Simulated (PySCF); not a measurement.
A side-by-side comparison of computed properties.

First species: C5H10OSi.
SMILES: `CO[C@@H]1C=CC[SiH2]1`

Second species: C₅H₁₀OSi.
Numbering: `[CH2:1]=[C:2]([O:3][CH3:4])[C@@H:5]1[CH2:6][SiH2:7]1` (hydrogens: H8, H9 on C1; H10, H11, H12 on C4; H13 on C5; H14, H15 on C6; H16, H17 on Si7)

Structure used (PBE0-D3(BJ)/def2-SVP), in Å, numbered top down from 1:
```xyz
17
C5H10OSi angstrom
C     -0.6064   -1.9370    0.1140
C     -0.1928   -0.6587    0.0751
O     -0.9980    0.4117   -0.1256
C     -2.3678    0.1941   -0.3028
C      1.2134   -0.2340    0.2335
C      1.5141    1.0680    1.0034
Si     1.9369    1.1662   -0.7995
H      0.1223   -2.7267    0.2948
H     -1.6447   -2.2305   -0.0376
H     -2.8329    1.1790   -0.4378
H     -2.8155   -0.3015    0.5767
H     -2.5675   -0.4259   -1.1946
H      1.8913   -1.0672    0.4428
H      0.6279    1.6165    1.3387
H      2.3067    1.0149    1.7568
H      3.3584    1.0451   -1.2115
H      1.0680    1.9322   -1.7229
```

Levels: wB97X-D/def2-SVPD for HOMO energy, LUMO energy, HOMO–LUMO gap and static isotropic polarisability; TDDFT wB97X-D/def2-SVPD for lowest singlet excitation; TDA wB97X-D/def2-SVPD for lowest triplet excitation (Tamm–Dancoff); ΔSCF wB97X-D/def2-SVPD for vertical ionisation energy. Geometries: PBE0-D3(BJ)/def2-SVP. Each species is one conformer at its optimised geometry, gas phase, non-relativistic unless stated; the electronic structure was computed with PySCF and density fitting.

The conformers computed, where there is a choice (atom-mapped SMILES and torsion angles):
- `[CH2:1]=[C:2]([O:3][CH3:4])[C@@H:5]1[CH2:6][SiH2:7]1`: C1–C2–O3–C4 0°, C1–C2–C5–C6 -143°

The conformers of `CO[C@@H]1C=CC[SiH2]1` aren't listed.

Values for the first species:

| Quantity | Value |
| --- | --- |
| HOMO energy | -8.73 eV |
| LUMO energy | 1.95 eV |
| HOMO–LUMO gap | 10.68 eV |
| Lowest singlet excitation | 6.22 eV |
| Lowest triplet excitation (Tamm–Dancoff) | 4.41 eV |
| Static isotropic polarisability | 89.1 au |
| Vertical ionisation energy | 8.85 eV |

Estimate the same properties for the second species, and the change in each.

```
                                property     first    second  second less first
                             HOMO energy  -8.73 eV  -7.93 eV           +0.80 eV
                             LUMO energy   1.95 eV   1.76 eV           -0.19 eV
                           HOMO–LUMO gap  10.68 eV   9.69 eV           -0.99 eV
               lowest singlet excitation   6.22 eV   5.86 eV           -0.36 eV
lowest triplet excitation (Tamm–Dancoff)   4.41 eV   4.27 eV           -0.14 eV
         static isotropic polarisability   89.1 au   94.9 au            +5.8 au
              vertical ionisation energy   8.85 eV   7.99 eV           -0.86 eV
```

On the first: S1 lies 4.46 eV below the HOMO–LUMO gap; its leading configuration is HOMO→LUMO, weight 0.92. The polarisability is 13.20 Å³ as a volume (1 au = 0.148185 Å³), or 1.44 au for each of the 62 electrons.

On the second: No computed singlet falls in the visible range (750 to 380 nm, 1.65 to 3.26 eV); S1 lies 2.60 eV above its blue end. The ΔSCF ionisation energy exceeds −ε(HOMO) by 0.06 eV with wB97X-D.

Time and hardware: of two timed runs behind this (TDDFT wB97X-D/def2-SVPD; inputs of 17 atoms), the shorter took 2.6 min of wall time and the longer 2.9 min, on one thread of Arm Neoverse V1 or Arm Neoverse V2. The hosts were shared with other jobs.
